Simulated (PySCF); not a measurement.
Deuteron quadrupole couplings in `C=C([SiH2]/N=C/C)C1CC1`

C7H13NSi.
Geometry (PBE0-D3(BJ)/def2-SVP, Å), atoms numbered from 1 in this order:
```
atom  x, y, z in Å
C1     0.3900   -1.7314    0.8370
C2     0.9192   -0.5863    0.3761
Si3   -0.2807    0.7770   -0.1143
N4    -1.9078    0.2119    0.2113
C5    -2.8443    0.2086   -0.6406
C6    -4.2239   -0.2762   -0.3400
C7     2.3892   -0.4191    0.2525
C8     3.0118    0.5038   -0.7661
C9     3.0720    0.8588    0.6826
H10    1.0266   -2.5774    1.1247
H11   -0.6901   -1.8566    0.9530
H12   -0.0567    2.0171    0.6904
H13   -0.1187    1.1430   -1.5650
H14   -2.6994    0.5710   -1.6858
H15   -4.9565    0.5285   -0.5187
H16   -4.2927   -0.6157    0.7018
H17   -4.4934   -1.1009   -1.0207
H18    2.9515   -1.3369    0.4585
H19    2.3450    1.0789   -1.4146
H20    3.9248    0.1647   -1.2620
H21    2.4417    1.6760    1.0436
H22    4.0262    0.7659    1.2075
```

Level: PBE0/pcSseg-1 (PySCF, non-relativistic); Q(2H) = 0.00286 b; rigid geometry, the same for H and D, with no vibrational averaging.

Task: Rank these positions by the coupling χzz of a deuteron there, largest first.
A. H10 (vinylic hydrogen)
B. H16 (methyl hydrogen)
C. H13 (Si–H hydrogen)
D. H20 (methylene hydrogen)
E. H14 (hydrogen on a C=N carbon)
F. H12 (Si–H hydrogen)

Result: D (206 kHz), A (202 kHz), B (197 kHz), E (173 kHz), F (93 kHz), C (89 kHz).

Task: What are Vzz, η and χzz (234.96 MHz × Q × Vzz) at all hydrogens?

Result: 
```csv
atom,bonded to,bond length (Å),Vzz (au),η,χzz (kHz)
H10,C1,1.097,0.3007,0.06,202
H11,C1,1.094,0.2992,0.06,201
H12,Si3,1.495,0.1391,0.04,93
H13,Si3,1.505,0.1321,0.06,89
H14,C5,1.116,0.2572,0.04,173
H15,C6,1.103,0.2881,0.03,194
H16,C6,1.098,0.2932,0.01,197
H17,C6,1.103,0.2880,0.03,194
H18,C7,1.096,0.2973,0.11,200
H19,C8,1.094,0.3033,0.09,204
H20,C8,1.093,0.3073,0.08,206
H21,C9,1.093,0.3039,0.09,204
H22,C9,1.093,0.3074,0.08,207
```

Task: Average by the element that carries the hydrogen.

Result: on C: 198 kHz over 11 positions, mean bond length 1.098 Å; on Si: 91 kHz over 2 positions, mean bond length 1.500 Å.

Task: How does χzz go with the bond length over the 11 C–H bonds?

Result: A straight-line fit has a slope of -13.6 kHz for each 0.01 Å, with a correlation coefficient of -0.98, over lengths from 1.093 to 1.116 Å. The longer bonds have the smaller couplings here.

Geometry: PBE0-D3(BJ)/def2-SVP, one conformer, isolated molecule. The small basis limits the accuracy of the gradients.

The run behind these numbers computed NMR shieldings as well. Time: 83 s; peak memory 1.1 GiB. Hardware: an Arm Neoverse N1 with one thread, shared host with 64 logical CPUs at a one-minute load of 58.
